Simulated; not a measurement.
Results of a calculation; reference values are marked as such.
Species: Bh. Configuration: [Rn] 5f14 6d5 7s2 (the NIST ground configuration).

Code: a radial shooting solver on a logarithmic mesh with Libxc functionals. Model: Dirac Kohn-Sham, PBE, spin-unpolarised, spherical densities, point nucleus; open shells are shared between the two j in proportion to 2j + 1.

Energy parts (eV):
total: -1139756.86
kinetic: 1575167.87
electron-nucleus: -3109734.59
Hartree: 412290.40
exchange-correlation: -17480.55

Orbitals (lengths in bohr, moments of r in powers of bohr):
orbital  occ.  eigenvalue (eV)      <r^2>      <r>  small-component weight
1s1/2       2        -170166.4  0.0001634  0.01063                1.85e-01
2s1/2       2        -33818.53   0.002345  0.04373                4.51e-02
2p1/2       2        -32717.23   0.001551  0.03450                4.52e-02
2p3/2       4        -24296.70   0.002705  0.04706                3.52e-02
3s1/2       2        -8931.748    0.01541   0.1153                1.58e-02
3p1/2       2        -8441.129    0.01362   0.1074                1.57e-02
3p3/2       4        -6425.517    0.01962   0.1297                1.27e-02
3d3/2       4        -5716.622    0.01444   0.1109                1.26e-02
3d5/2       6        -5354.483    0.01597   0.1171                1.20e-02
4s1/2       2        -2477.535    0.06965   0.2480                6.04e-03
4p1/2       2        -2249.177    0.06829   0.2445                5.93e-03
4p3/2       4        -1685.688    0.09296   0.2860                4.79e-03
4d3/2       4        -1345.871    0.08908   0.2781                4.56e-03
4d5/2       6        -1251.049    0.09626   0.2894                4.32e-03
4f5/2       6        -803.8592    0.08409   0.2696                3.97e-03
4f7/2       8        -776.5284    0.08730   0.2749                3.86e-03
5s1/2       2        -607.2114     0.2754   0.4960                2.21e-03
5p1/2       2        -509.7754     0.2899   0.5077                2.09e-03
5p3/2       4        -354.9542     0.3936   0.5921                1.64e-03
5d3/2       4        -217.5161     0.4570   0.6347                1.40e-03
5d5/2       6        -195.2008     0.4963   0.6614                1.31e-03
6s1/2       2         -97.4708      1.236    1.052                5.93e-04
6p1/2       2         -65.6441      1.475    1.146                4.97e-04
6p3/2       4         -37.8874      2.221    1.405                3.31e-04
5f5/2       6         -37.8295     0.7977   0.8219                8.55e-04
5f7/2       8         -33.7500     0.8432   0.8442                8.17e-04
7s1/2       2          -7.3801      9.392    2.875                7.42e-05
6d3/2       2          -5.4565      5.243    2.098                1.47e-04
6d5/2       3          -3.8207      6.457    2.314                1.21e-04
7p1/2       0          -2.3667      17.80    3.901                3.77e-05
7p3/2       0          -0.9042      35.00    5.438                1.81e-05

The highest occupied level is 6d5/2 at -3.821 eV. Summed over all electrons, <r^2> = 85.08 bohr^2, which gives a Langevin (diamagnetic) susceptibility term of -67.4 x 10^-6 cm^3/mol. For comparison, the ionisation energy in NIST's Atomic Spectra Database is 7.7 eV (semi-empirical). In exact Kohn-Sham theory the highest level is minus the ionisation energy, but local and semilocal functionals leave it too shallow, through self-interaction and a potential that decays too fast; potentials with the right tail come closer.

Beside tabulated values, note that spin-unpolarised runs miss the spin-polarisation part of the exchange energy of open shells.

The calculation behind this needed 0.41 s of wall time on one thread of Intel Xeon Platinum 8259CL. The host was shared with other jobs.
